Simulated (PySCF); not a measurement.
HgI$_{2}$, charge -1, doublet, at a GFN2-xTB geometry (such geometries of metal compounds can be far from the true shape) (a state made from the parent by changing its charge; the spin is typed, not shown lowest) (core potentials on Hg, I).

PySCF was given this input:
```python
from pyscf import gto, scf, dft

mol = gto.M(
    atom='''
Hg    0.695869    0.433146    0.404370
I    -0.845178    1.799579   -2.032322
I    -0.205191   -2.453384    1.421951
''',
    basis='def2-svpd',
    ecp={'Hg': 'def2-svpd', 'I': 'def2-svpd'},
    charge=-1,
    spin=1,
    verbose=4,
)

mf = dft.UKS(mol)
mf.xc = 'blyp'
mf.kernel()
```

Problem. What is the computed nuclear repulsion energy (BLYP/def2-SVPD in PySCF)?

Solution. 225.8155 Eh

Problem. Estimate the HOMO energy that BLYP/def2-SVPD returns for this input.

Solution. -1.27 eV

Problem. What number of basis functions does BLYP/def2-SVPD give?

Solution. 105

Problem. Predict the Mulliken (on the basis functions themselves) charges in atom order from BLYP/def2-SVPD.

Solution. Hg1 0.11, I2 -0.55, I3 -0.55

Problem. What total energy does BLYP/def2-SVPD give?

Solution. -748.922013 Ha

These values belong to the state on which the SCF converged, which isn't shown to be the lowest.
